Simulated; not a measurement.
The numbers below are computed, except where a source is named.
Task: Fm1.125+, 98.875 electrons, occupied as [Rn] 5f12 7s0.875 (fractional occupations, a model configuration). Code: a radial shooting solver on a logarithmic mesh with Libxc functionals. Model: Dirac Kohn-Sham, BLYP, spin-unpolarised, spherical densities, point nucleus; open shells fill j = l - 1/2 first.

Spin-orbit splittings of the eigenvalues, e(l+1/2) - e(l-1/2), with zeta = 2 splitting/(2l+1) and mean radii in bohr:

shell  occ.  splitting (eV)  zeta (eV)  <r> j=l-1/2  <r> j=l+1/2
2p        6            5858       3905      0.03948      0.05089
3p        6               ?          ?       0.1208       0.1412
3d       10           264.4      105.8       0.1211       0.1270
4p        6           374.4      249.6       0.2759       0.3148
4d       10           66.32      26.53       0.3084       0.3195
4f       14           18.42      5.262       0.3023       0.3076
5p        6           97.05      64.70       0.5840       0.6659
5d       10           14.31      5.722       0.7282       0.7563
5f       12           1.954     0.5584        1.101        1.149
6p        6           14.64      9.761        1.402        1.692

Estimate the 3p splitting.

Result: 1379 eV (zeta = 919.5 eV).

The calculation behind this took 0.18 s of wall time on one thread (processor not recorded).
